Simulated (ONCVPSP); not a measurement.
## Plane-wave convergence, ONCV potential for Ag (Z = 47)

```json
{
 "Element": "silver",
 "Generator": "ONCVPSP 4.0.1",
 "Type": "optimised norm-conserving Vanderbilt (ONCV)",
 "Functional": "PBE",
 "Relativity": "fully relativistic",
 "Frozen core": "[Ar] 3d10",
 "Valence charge": "19",
 "Reference configuration": "4s2 4p6 4d8 (charge +3)",
 "Partial waves": "4s: rc 1.45 bohr, ncon 4, nbas 7, qcut 8 1/bohr, 1 projector; 4p: rc 1.55 bohr, ncon 3, nbas 6, qcut 9.8 1/bohr, 2 projectors, debl 3.2 Ha; 4d: rc 1.20 bohr, ncon 3, nbas 7, qcut 7.5 1/bohr, 2 projectors, debl 0.6 Ha",
 "Local potential": "polynomial inside 0.95 bohr (lpopt 5, dvloc0 3 Ha)",
 "Core correction": "Teter function, parameters optimised by the program"
}
```

Open shells are filled in proportion to 2j + 1.

In the p channel the program set the typed energies aside and used -3.497, 0.250 Ha (j = l + 1/2; the other j can differ). In the d channel the program set the typed energies aside and used -1.597, 0.250 Ha (j = l + 1/2; the other j can differ).

Problem. For each optimised wave give the share of its norm inside rc, the residual kinetic energy above qcut (Ha) and the cutoffs (Ha) for errors of 10, 1, 0.1 and 0.01 mHa per electron.

Solution.

```
               wave  norm inside rc  residual KE  10 mHa  1 mHa  0.1 mHa     0.01 mHa
                 4s           0.948      2.4e-05    19.6   25.3     29.4         49.6
           4p j=3/2           0.928      1.7e-07    14.0   21.2     34.0         40.2
p projector 2 j=3/2           0.036      5.7e-08    11.2   15.4     29.1         37.2
           4p j=1/2           0.940      1.4e-07    15.3   19.1     32.2         39.2
p projector 2 j=1/2           0.040      5.2e-08    12.0   16.3     24.2         36.5
           4d j=5/2           0.519      2.8e-03    24.3   42.1    127.2  not reached
d projector 2 j=5/2           0.038      6.3e-04    19.5   26.7     35.4         87.7
           4d j=3/2           0.530      3.1e-03    24.6   44.6    129.7  not reached
d projector 2 j=3/2           0.038      7.0e-04    19.8   27.0     38.8         91.7
```

The occupied waves need 45 Ha and 130 Ha for 1 and 0.1 mHa. Note: ghosts flagged at negative energy: s at -41.1 eV; no localised positive-energy state flagged. A true bound ghost makes a file unfit for plane-wave use. 2 of 4 tests not solved or not reliable.

Time and hardware: the ONCVPSP run behind this needed 6.8 s of wall time on one thread (processor not recorded).
